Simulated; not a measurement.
Computed with an electronic-structure code on PBE0-D4/def2-TZVP structures; ΔE is electronic, products minus reactants. CBS: MP2 limit from def2 TZ/QZ plus the TZ coupled-cluster correction, frozen cores. This one scheme is used for every species. Functionals use def2-TZVPP. Elements past krypton have def2 core potentials. For Ta outer-core shells are correlated without core-valence functions, which leaves a few kJ/mol of doubt a bond. Each species was taken in one conformer, which may not be the lowest.

Consider the ligand exchange at a Ta–O bond: `C[O][Ta](=[O])([OH])[OH]` + H–F → `[O]=[Ta]([OH])([OH])[F]` + CH₃OH.

(1) Is it downhill or uphill in electronic energy at CCSD(T)/CBS, and by how much? (Estimate.)

(2) What do these levels give: B2PLYP, r2SCAN, r2SCANh, BHLYP, CCSD/def2-SVP, MP2/CBS(def2)? (An estimate is asked.)

Largest T1 diagnostic among the species: 0.020.

## Answers

(1) Computed: Downhill: ΔE = -7.4 kcal/mol.

(2) The calculation gave: B2PLYP -9.3, r2SCAN -10.7, r2SCANh -10.4, BHLYP -10.5, CCSD/def2-SVP -9.4, MP2/CBS(def2) -6.3 kcal/mol.

Leaving LDA and LC-ωPBE aside and taking each functional with its dispersion term where it has one, the values, not all of them listed here, spread over 2.6 kcal/mol, from B97M-V to PBE-QIDH. LDA lies +2.1 kcal/mol from PBE without D4. In def2-TZVPP, CCSD(T) changes the Hartree–Fock value by +3.7 kcal/mol (the triples alone add +0.6 kcal/mol) and MP2 changes it by +4.8 kcal/mol.

Wall-clock times of runs on species here (2 to 11 atoms): PBE0-D4/def2-TZVPP single point (4 runs), 0.15 to 11 s each; B97M-V/def2-TZVPP single point (4 runs), 0.45 to 16 s each; PBE0-D4/def2-TZVP relaxation (4 runs), 0.76 to 78 s each; CCSD(T)/def2-TZVPP single point (4 runs), 0.25 s to 13 min each. They ran on 2 to 4 threads of AMD EPYC or Arm Neoverse V2 (where recorded). Some hosts were shared, and the program was a development build.
